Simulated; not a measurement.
Relative stability

Two relaxed structures of C₂H₂SSi, closed shell (PBE0-D4/def2-TZVP; forces vanish, vibrations not checked).

A:

| atom | x (Å) | y (Å) | z (Å) |
| --- | --- | --- | --- |
| C1 | 0.4476 | -0.1542 | -0.0227 |
| Si2 | -1.1067 | -1.0921 | -0.2948 |
| S3 | 0.8230 | -1.5707 | -1.0321 |
| C4 | 1.1709 | 0.8412 | 0.4696 |
| H5 | 2.2381 | 0.9373 | 0.2980 |
| H6 | 0.6921 | 1.6043 | 1.0742 |

B:

```
6
angstrom
C -1.0836 -0.7864 -0.4795
Si 0.6476 -0.5516 -1.0141
S -2.5514 -1.1439 -0.2288
C 0.9350 0.5945 0.3070
H 1.9189 1.0489 0.4113
H 0.2256 0.9173 1.0604
```

Program: an electronic-structure code. Basis: def2-TZVPP. Cores are frozen in the correlated methods. B3LYP uses VWN-RPA correlation.

(1) Which structure is lower at CCSD(T), and by how much? (An estimate is asked for; the value comes from the calculation.)

No T1 diagnostic of these runs exceeds 0.025. The restricted Hartree–Fock reference is unstable towards an unrestricted one at one or more of these structures.

## Answers

(1) By the calculation: A, by 178.2 kJ/mol (electronic energy, against the other). By their contacts, A is C₂H₂SSi ([CH2][C]1[Si][S]1) and B is C₂H₂SSi (C=[Si]=C=S).

All methods give the same order:

| method | E(B) − E(A) (kJ/mol) |
| --- | --- |
| PBE-D4 | 171.4 |
| r2SCAN-D4 | 172.8 |
| PBE0-D4 | 203.5 |
| B3LYP-D4 | 177.5 |
| wB97M-V | 212.8 |
| HF | 235.1 |
| MP2 | 178.8 |
| CCSD | 202.1 |
| CCSD(T) | 178.2 |

Labels in which every atom is bracketed show which atoms are joined, not bond orders.

For scale, one of the runs: CCSD(T)/def2-TZVPP, 174 basis functions, launched by `dft run in.yaml --threads 2 --pin off --events-out ev --progress --plain --max-ram 4352MiB`. Time: 32 s of wall clock on 2 CPU threads of an Arm Neoverse V1; the host was shared. Peak host memory: 1.4 GiB.
